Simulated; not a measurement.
A set of 12 reactions (atomization), with CCSD(T)/CBS values in kJ/mol:

| reaction | ΔE |
| --- | --- |
| `FC[O][SnH3]` → C• + F• + 5 H• + O• + Sn• | 2873.2 |
| `[CH3][Zn][N](C)C` → 3 C• + 9 H• + N• + Zn (atom) | 4877.2 |
| `[BH2][AlH][S]C` → Al• + B• + C• + 6 H• + S• | 3196.6 |
| `CC(F)F` → 2 C• + 2 F• + 4 H• | 3091.0 |
| `CO[C]=O`• → 2 C• + 3 H• + 2 O• | 2839.3 |
| `FC1([SiH3])COC1` → 3 C• + F• + 7 H• + O• + Si• | 4863.2 |
| `C=C1[SiH2]C1=O` → 3 C• + 4 H• + O• + Si• | 3600.5 |
| `[CH3][Sb][SiH3]`• → C• + 6 H• + Sb• + Si• | 2702.0 |
| `C#COCCS` → 4 C• + 6 H• + O• + S• | 4757.4 |
| `Brc1ccco1` → Br• + 4 C• + 3 H• + O• | 4003.7 |
| `C[CH](C)[AlH][OH]` → Al• + 3 C• + 9 H• + O• | 5253.6 |
| `BCN=C` → B• + 2 C• + 6 H• + N• | 3753.8 |

Isolated molecules relaxed with PBE0-D4/def2-TZVP; ΔE leaves out vibrations. CCSD(T)/CBS is the MP2 limit (def2-TZVPP, def2-QZVPP) plus CCSD(T) − MP2 in def2-TZVPP, frozen cores. This one scheme is used for every species, atoms too. Functionals use def2-TZVPP. B3LYP here is the variant with VWN-RPA as its local correlation; programs differ in this. No spin–orbit coupling; open shells (•) take unrestricted orbitals. Spin–orbit coupling would lower the free atoms: a little for Al, B, C, F, O, S, Si; clearly for Br; strongly for Sn. Elements past krypton have def2 core potentials. For Br, Sb, Sn outer-core shells are correlated without core-valence functions, so the limit isn't a true one: a few kJ/mol of doubt a bond, and 10 to 20 or more in all where bonds break to atoms. Scalar relativity is left out up to krypton. One conformer a species, not always the lowest.

Q: Give the mean, mean absolute and largest difference (level minus CCSD(T)/CBS, kJ/mol) for: PBE-D4, PBE0-D4, ωB97X-V, B2PLYP, PBE, B3LYP, MP2/def2-TZVPP, SCS-MP2/def2-TZVPP, CCSD/def2-TZVPP, HF/def2-QZVPP, MP2/def2-QZVPP, HF/CBS(def2), MP2/CBS(def2), CCSD/CBS(def2). (An estimate is asked.)

A: the program gave:
```tsv
level	mean	mean absolute	largest
PBE-D4	100.1	100.1	206.5
PBE0-D4	19.6	32.6	83.3
ωB97X-V	15.6	16.3	31.4
B2PLYP	-36.3	36.3	-61.8
PBE	81.0	83.3	183.0
B3LYP	-27.6	31.1	-57.1
MP2/def2-TZVPP	-31.8	42.1	-103.7
SCS-MP2/def2-TZVPP	-54.8	54.8	-76.9
CCSD/def2-TZVPP	-160.6	160.6	-220.3
HF/def2-QZVPP	-1066.3	1066.3	-1396.8
MP2/def2-QZVPP	26.3	39.7	115.7
HF/CBS(def2)	-1065.5	1065.5	-1396.0
MP2/CBS(def2)	66.3	71.2	161.8
CCSD/CBS(def2)	-62.5	62.5	-98.0
```

The largest T1 diagnostic in the set is 0.020, for `CO[C]=O`• (customary mark 0.045).

CCSD(T)/CBS is a level of theory with its own doubt, and the functionals carry their triple-zeta basis error, so these figures describe this set and don't rank the functionals.

Wall times of runs on species here (7 to 14 atoms): PBE-D4/def2-TZVPP single point (12 runs), 1.4 to 6.5 s each on 2 to 4 threads, plus one NVIDIA H100 GPU for one of the runs; wB97X-V/def2-TZVPP single point (12 runs), 3.5 to 24 s each on 2 to 4 threads, plus one NVIDIA H100 GPU for one of the runs; PBE0-D4/def2-TZVP relaxation (12 runs), 14 s to 2.1 min each on 2 to 4 threads, plus one NVIDIA H100 GPU for 2 of the runs; PBE0-D4/def2-TZVP vibrational analysis (10 runs), 71 s to 3.2 min each on 2 to 4 threads, plus one NVIDIA H100 GPU for one of the runs. They ran on various AMD EPYC, Arm Neoverse and Intel Xeon processors (where recorded). Some hosts and some GPUs were shared, so the times are rough. The program was a development build.
